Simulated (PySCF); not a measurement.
Gas-phase reaction: GeCl₃ + C₄H₆ (cyclic) ⇌ GeH₂ + 3 Cl + 4 CH

Energies from PySCF, thermal terms from the rigid-rotor harmonic-oscillator model, ideal gas at 1 bar. † marks an energy on the PBE0/def2-TZVP geometry and frequencies; other levels use their own. Open shells (unrestricted): GeCl₃ (multiplicity 2), Cl (multiplicity 2), CH (multiplicity 2); the rest are closed-shell singlets. Spin-orbit splitting is ignored; it lowers the true energy and changes the entropy of Cl, CH. Ge: all electrons, no relativistic terms. GeCl₃, GeH₂: computed as isolated molecules; such fragments, hydroxides, amides, oligomers or adducts are transient or little studied in the gas. Warning, spin contamination: CH (BLYP/def2-TZVP†, M06-2X/def2-TZVP†, PBE/def2-SVP, PBE/def2-TZVP†, PBE0/def2-SVP†, LDA/def2-TZVP†, ωB97M-V/def2-TZVP†).

```
level               ΔH°(298 K), kJ
------------------  --------------
BLYP/def2-TZVP†               2970
M06-2X/def2-TZVP†       (withheld)
PBE/def2-SVP                  3288
PBE/def2-TZVP†                3227
PBE0/def2-SVP†          (withheld)
LDA/def2-TZVP†                3697
ωB97M-V/def2-TZVP†      (withheld)
```

Problem. Some entries are withheld; supply them.

Solution. 
- M06-2X/def2-TZVP†, ΔH°(298 K), kJ: 3146
- PBE0/def2-SVP†, ΔH°(298 K), kJ: 3215
- ωB97M-V/def2-TZVP†, ΔH°(298 K), kJ: 3105
